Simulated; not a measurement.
Reactions of `CN(C)[Si]Br`.

Calculated with an electronic-structure code (gas phase, PBE0-D4/def2-TZVP geometries, no zero-point term in ΔE). CBS: MP2 limit from def2 TZ/QZ plus the TZ coupled-cluster correction, frozen cores. This one scheme is used for every species. For Br outer-core shells are correlated without core-valence functions, which leaves a few kJ/mol of doubt a bond. Scalar relativity is left out up to krypton. Each species was taken in one conformer, which may not be the lowest.

| reaction | HF/CBS(def2) (eV) | CCSD(T)/CBS(def2) (eV) |
| --- | --- | --- |
| `CN(C)[Si]Br` → `[SiH]Br` + `C=NC` | 2.15 | 2.63 |
| `CN(C)[Si]Br` + H₂S → `S[Si]Br` + `CNC` | 0.11 | 0.22 |
| `CN(C)[Si]Br` + `Br[SiH](Br)Br` → `CN(C)[SiH]` + `Br[Si](Br)(Br)Br` | 0.68 | 0.59 |
| `CN(C)[Si]Br` + H₂O → `CN(C)[Si]O` + HBr | 0.03 | 0.20 |
| `CN(C)[Si]Br` + `O[SiH3]` → `[SiH3]O[Si]Br` + `CNC` | -0.62 | -0.33 |

Largest T1 diagnostic: 0.015, for `CN(C)[SiH]`.

Wall-clock times of runs on species here: PBE0-D4/def2-TZVP vibrational analysis (14 runs), 0.8 s to 3.2 min each. They ran on 2 to 4 threads of various AMD EPYC, Arm Neoverse and Intel Xeon processors (where recorded), plus one NVIDIA H100 GPU for one of the runs. Some shared hosts and GPUs; development build.
